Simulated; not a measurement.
Reactions of C2H9B2N, SMILES `CB(C)BN`.

Computed with an electronic-structure code on PBE0-D4/def2-TZVP structures; ΔE is electronic, products minus reactants. CCSD(T)/CBS is the MP2 limit (def2-TZVPP, def2-QZVPP) plus CCSD(T) − MP2 in def2-TZVPP, frozen cores. This one scheme is used for every species. DFT in def2-TZVPP. For Br, Ge outer-core shells are correlated without core-valence functions, which leaves a few kJ/mol of doubt a bond. Scalar relativity is left out up to krypton. Each species was taken in one conformer, which may not be the lowest. Close contacts that the SMILES don't draw, and that count in the energies: S···B 2.35 Å in `CB(C)CS`.

| reaction | CCSD(T)/CBS(def2) (eV) |
| --- | --- |
| `CB(C)BN` + `BCCBr` → `BCB(C)C` + `NBCBr` | -1.08 |
| `CB(C)BN` + `C=[C]([SiH3])[GeH3]` → `C=C([SiH3])BN` + `C[B](C)[GeH3]` | -0.51 |
| `CB(C)BN` + `CCN` → `CCNBN` + `CBC` | -1.28 |
| `CB(C)BN` + `N[SiH3]` → `CB(C)N[SiH3]` + `BN` | ? |
| `CB(C)BN` + CH₄ → `CBN` + `CBC` | ? |
| `CB(C)BN` + `O=CO` → `CB(C)OC=O` + `BN` | ? |
| `CB(C)BN` + CH₃SH → `CSB(C)C` + `BN` | -1.34 |
| `CB(C)BN` + `F[SiH2]N[SiH3]` → `CN([SiH3])[SiH2]F` + `CBBN` | 0.92 |
| `CB(C)BN` + `[SiH3][SiH3]` → `NB[SiH2][SiH3]` + `CBC` | -0.18 |
| `CB(C)BN` + `NC(S)CS` → `NBC(N)S` + `CB(C)CS` | -0.73 |

Question: Fill in the missing values. (Estimate.)

Answer: the program gave: `CB(C)BN` + `N[SiH3]` → `CB(C)N[SiH3]` + `BN`: -1.67 eV; `CB(C)BN` + CH₄ → `CBN` + `CBC`: -0.26 eV; `CB(C)BN` + `O=CO` → `CB(C)OC=O` + `BN`: -1.47 eV.

Largest T1 diagnostic: 0.016, for `O=CO`.

Wall times of runs on species here (5 to 15 atoms): PBE0-D4/def2-TZVPP single point (27 runs), 0.25 to 4.5 s each on 2 to 4 threads; CCSD(T)/def2-TZVPP single point (27 runs), 0.55 s to 15 min each on 2 to 4 threads, plus one NVIDIA H100 GPU for one of the runs. They ran on various AMD EPYC, Arm Neoverse and Intel Xeon processors (where recorded). Some hosts and some GPUs were shared with other jobs. The program was a development build.
